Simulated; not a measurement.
The astatine ion At39+, 46 electrons, occupied as [Kr] 4d10.

Calculated with a radial shooting solver on a logarithmic mesh with Libxc functionals: non-relativistic Kohn-Sham, TPSS, spin-polarised, spherical densities, point nucleus; meta-GGA in the generalised Kohn-Sham scheme; relativity is left out, which matters for an element this heavy.

Energy parts (hartree):
total: -20379.2804
kinetic: 20376.5617
electron-nucleus: -45487.3386
Hartree: 5048.3161
exchange-correlation: -316.8196

Orbitals (lengths in bohr, moments of r in powers of bohr; <r^-3> diverges for s and p1/2):
orbital  occ.  eigenvalue (hartree)  <1/r>  <r^-3>
1s          2             -3191.007  84.46       -
2s          2             -592.4980  19.94       -
2p          6             -573.3194  19.98   21930
3s          2             -188.5657  7.869       -
3p          6             -179.5786  7.819    4960
3d         10             -162.9432  7.736   887.8
4s          2             -82.31272  3.805       -
4p          6             -78.23957  3.746    1496
4d         10             -70.89442  3.635   255.9
5s          0             -45.67257  2.157       -
5p          0             -43.74983  2.118   593.9

The highest occupied level is 4d at -1929.1 eV. Summed over all electrons, <r^2> = 3.364 bohr^2, which gives a Langevin (diamagnetic) susceptibility term of -2.66 x 10^-6 cm^3/mol. Virial ratio -V/T = 2.00013. For comparison, the ionisation energy in NIST's Atomic Spectra Database is 1948 eV (theoretical). In exact Kohn-Sham theory the highest level is minus the ionisation energy, but local and semilocal functionals leave it too shallow, through self-interaction and a potential that decays too fast; potentials with the right tail come closer. The density falls to 0.001 e/bohr^3 at r = 1.02 bohr. The electron density at the nucleus is 4.421e+05 e/bohr^3.

Cost: the run behind this took 0.16 s on one thread (processor not recorded).
